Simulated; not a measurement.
`BSC#C` + `N[AsH][SiH3]` → `C#CN[AsH][SiH3]` + `BS`  (substitution at a C–S bond)

Gas-phase electronic energies from the program, PBE0-D4/def2-TZVP geometries. CCSD(T)/CBS is the MP2 limit (def2-TZVPP, def2-QZVPP) plus CCSD(T) − MP2 in def2-TZVPP, frozen cores. This one scheme is used for every species. Functionals use def2-TZVPP. For As outer-core shells are correlated without core-valence functions, which leaves a few kJ/mol of doubt a bond. Scalar relativity is left out up to krypton. One conformer a species, not always the lowest.

`BSC#C`:

```xyz
7

B     0.191    0.445    0.562
S     0.725   -1.409    1.117
C     0.017   -1.076   -0.317
C    -0.450   -0.182   -1.039
H     1.165    1.091    0.331
H    -0.744    0.803    1.208
H    -0.904    0.327   -1.861
```

`N[AsH][SiH3]`:

Cartesian coordinates in Å:
```
N -0.245 -1.732 0.081
As -1.199 -0.224 -0.457
Si 0.666 1.230 -0.396
H -0.834 -2.554 0.048
H 0.158 -1.659 1.006
H -1.720 0.306 0.889
H 0.180 2.636 -0.395
H 1.507 1.001 -1.598
H 1.488 0.995 0.823
```

`C#CN[AsH][SiH3]`:

```xyz
11

C    -3.033   -0.017   -0.226
C    -1.971   -0.152    0.325
N    -0.800   -0.257    0.958
As    0.439    1.148    0.773
Si    1.895    0.083   -0.783
H    -3.979    0.092   -0.696
H    -0.432   -1.196    1.023
H     1.295    0.706    1.957
H     2.084   -1.346   -0.415
H     1.290    0.163   -2.136
H     3.211    0.776   -0.781
```

`BS`:

Z-matrix (Å, degrees):
```
B
S 1 1.765
H 1 1.192 2 115.8
H 1 1.190 2 121.4 3 -180.0
H 2 1.344 1 99.2 3 180.0
```

(1) Is it downhill or uphill in electronic energy at CCSD(T)/CBS, and by how much? (Estimate.)

(2) What do these levels give: B97M-V, CAM-B3LYP-D4, ωB97M-V, revPBE, PBE0, RPA@PBE/def2-TZVPP, HF/def2-SVP, CCSD(T)/def2-SVP, CCSD(T)/def2-TZVPP, HF/CBS(def2), MP2/CBS(def2), CCSD/CBS(def2)? (An estimate is asked.)

Largest T1 diagnostic among the species: 0.015.

Answers

(1) The calculation gave: Downhill: ΔE = -25.2 kJ/mol.

(2) Computed: B97M-V -22.0, CAM-B3LYP-D4 -50.6, ωB97M-V -29.4, revPBE -19.1, PBE0 -20.6, RPA@PBE/def2-TZVPP -26.7, HF/def2-SVP -112.2, CCSD(T)/def2-SVP -51.1, CCSD(T)/def2-TZVPP -28.2, HF/CBS(def2) -91.5, MP2/CBS(def2) -5.6, CCSD/CBS(def2) -37.7 kJ/mol.

From PBE to PBE0 (25 % exact exchange), in def2-TZVPP and without D4, ΔE moves by −5.7 kJ/mol. At CCSD(T), def2-SVP lies −26.0 kJ/mol from the extrapolated value and def2-TZVPP −3.1 kJ/mol. In def2-TZVPP, CCSD(T) changes the Hartree–Fock value by +64.8 kJ/mol (the triples alone add +12.5 kJ/mol) and MP2 changes it by +84.3 kJ/mol.

Wall times of runs on species here (5 to 11 atoms): PBE0-D4/def2-TZVPP single point (4 runs), 0.55 to 6 s each; CAM-B3LYP-D4/def2-TZVPP single point (4 runs), 0.75 to 8 s each; B97M-V/def2-TZVPP single point (4 runs), 1.9 to 12 s each; wB97M-V/def2-TZVPP single point (4 runs), 2.1 to 17 s each; PBE0-D4/def2-TZVP relaxation (4 runs), 4.1 to 49 s each; PBE0-D4/def2-TZVP vibrational analysis (4 runs), 8 s to 5.2 min each. They ran on 2 to 4 threads of various AMD EPYC, Arm Neoverse and Intel Xeon processors. The hosts were shared, and the program was a development build.
